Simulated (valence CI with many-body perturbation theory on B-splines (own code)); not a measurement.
# Hyperfine factors and g values of Mc⁸³⁺

Calculated by relativistic CI+MBPT: four valence electrons over a frozen Dirac-Fock core [Ar] 3d10, radial functions for each j: 11 s, 11 p, 9 d, 7 f, 5 g, 2 h, 1 i, with the one-electron correlation potential Σ1, the two-electron term Σ2, the three-electron term Σ3, Breit, model QED; selected CI, second order for the rest (own B-spline code, finite nucleus).

No measured spectrum was set against this ion. As an estimate, large intervals hold to a few tenths of a per cent, small ones and those within an open d or f shell to about a per cent. The start configuration was taken from a lighter ion of the sequence.

A/g_I is the dipole constant over the nuclear g factor μ/I (μ in nuclear magnetons, uniformly magnetised nucleus), B/Q the quadrupole constant per barn. Both hold the static response of the core; the bare values leave it out. Large factors of s and p1/2 electrons are usually good to 5 to 10 %; those of open d and f shells near neutrality can be off by tens of per cent, and small factors of p3/2, d and f electrons come from cancelling terms and can be off by a factor of two or in sign, in half-filled shells by more. B is blank for J = 1/2, where it vanishes, and for nearly pure S terms. Energies count from the lowest level. Levels with J = 0 are left out.

Levels are named by their leading jj configuration (3d3/2^4 stands for four electrons in 3d with j = 3/2), which in mixed levels can hold well under half, so a name can repeat and another be missing. Letters in brackets count levels of one name in rising energy.

| Level | E (Ry) | g | A/g_I (MHz) | A/g_I bare | B/Q (MHz/b) | B/Q bare |
| --- | --- | --- | --- | --- | --- | --- |
| (4s^2 4p1/2 4p3/2) J=1 | 81.91 | 1.487 | -2620000 | -2570000 | 415000 | 406000 |
| (4s^2 4p1/2 4p3/2) J=2 | 82.42 | 1.151 | 3290000 | 3210000 | 804000 | 787000 |
| (4s 4p1/2^2 4p3/2) J=2 | 97.91 | 1.492 | 6810000 | 6640000 | 810000 | 793000 |
| (4s 4p1/2^2 4p3/2) J=1 | 99.74 | 1.123 | -6000000 | -5860000 | 436000 | 427000 |
| (4s^2 4p1/2 4d3/2) J=2 | 104.46 | 0.748 | 3180000 | 3110000 | 174000 | 172000 |
| (4s^2 4p1/2 4d3/2) J=1 | 107.13 | 0.837 | -2970000 | -2900000 | 88800 | 87600 |
| (4s^2 4p1/2 4d5/2) J=2 | 120.12 | 1.277 | -1910000 | -1860000 | 111000 | 108000 |
| (4s^2 4p1/2 4d5/2) J=3 | 120.32 | 1.096 | 2080000 | 2030000 | 124000 | 120000 |
| (4s 4p1/2^2 4d3/2) J=1 | 120.63 | 0.473 | -6370000 | -6210000 | 79400 | 78400 |
| (4s 4p1/2^2 4d3/2) J=2 | 121.22 | 1.096 | 6690000 | 6540000 | 157000 | 155000 |
| (4s 4p1/2^2 4d5/2) J=3 | 135.95 | 1.323 | 4390000 | 4290000 | 122000 | 118000 |
| (4s 4p1/2^2 4d5/2) J=2 | 137.05 | 1.040 | -4280000 | -4180000 | 99800 | 97100 |
| (4s^2 4p1/2 4f5/2) J=3 | 143.60 | 0.809 | 2050000 | 2010000 | 46700 | 41200 |
| (4s^2 4p1/2 4f5/2) J=2 | 144.57 | 0.876 | -1990000 | -1940000 | 25800 | 21700 |
| (4s^2 4p1/2 4f7/2) J=3 | 148.82 | 1.191 | -1430000 | -1400000 | 35200 | 26700 |
| (4s^2 4p1/2 4f7/2) J=4 | 148.89 | 1.070 | 1540000 | 1500000 | 32900 | 23400 |
| (4s 4p1/2^2 4f5/2) J=2 | 159.82 | 0.647 | -4350000 | -4240000 | 18200 | 14100 |
| (4s 4p1/2^2 4f5/2) J=3 | 160.08 | 1.043 | 4380000 | 4280000 | 25200 | 20100 |
| (4s 4p1/2^2 4f7/2) J=4 | 164.77 | 1.240 | 3310000 | 3240000 | 17700 | 8480 |
| (4s^2 4p3/2^2) J=2 | 164.85 | 1.316 | 334000 | 321000 | 28600 | 28000 |
| (4s 4p1/2^2 4f7/2) J=3 | 165.34 | 1.013 | -3230000 | -3150000 | 16300 | 8110 |
| (4s 4p1/2 4p3/2^2) J=2 [a] | 179.02 | 1.546 | 3570000 | 3470000 | 80800 | 79200 |
| (4s 4p1/2 4p3/2^2) J=3 | 180.34 | 1.314 | 6580000 | 6420000 | 12200 | 12100 |
| (4s 4p1/2 4p3/2^2) J=1 [a] | 182.17 | 1.302 | 4650000 | 4540000 | -558000 | -547000 |
| (4s 4p1/2 4p3/2^2) J=2 [b] | 182.22 | 1.084 | 388000 | 373000 | -41100 | -40400 |
| (4s 4p1/2 4p3/2^2) J=1 [b] | 182.45 | 1.322 | 5350000 | 5220000 | 482000 | 471000 |
| (4s^2 4p3/2 4d3/2) J=2 | 188.62 | 1.048 | 148000 | 144000 | -16500 | -16100 |
| (4s^2 4p3/2 4d3/2) J=3 | 188.80 | 1.061 | 302000 | 294000 | 970000 | 951000 |
| (4s^2 4p3/2 4d3/2) J=1 | 188.92 | 1.075 | 344000 | 335000 | -396000 | -388000 |
| (4p1/2^2 4p3/2^2) J=2 | 198.13 | 1.302 | 537000 | 514000 | 29500 | 28900 |
| (4s 4p1/2 4p3/2 4d3/2) J=1 [a] | 201.24 | 1.089 | 2160000 | 2100000 | -381000 | -373000 |
| (4s 4p1/2 4p3/2 4d3/2) J=2 [a] | 201.31 | 1.055 | 1820000 | 1770000 | -110000 | -108000 |
| (4s^2 4p3/2 4d5/2) J=4 | 201.51 | 1.235 | 164000 | 159000 | 981000 | 959000 |
| (4s 4p1/2 4p3/2 4d3/2) J=3 [a] | 201.71 | 1.103 | 3770000 | 3680000 | 380000 | 373000 |

Cost: the calculation behind this took 6 min of wall time on one thread of Intel Xeon Platinum 8488C (Sapphire Rapids). The host was shared, so the time is rough.
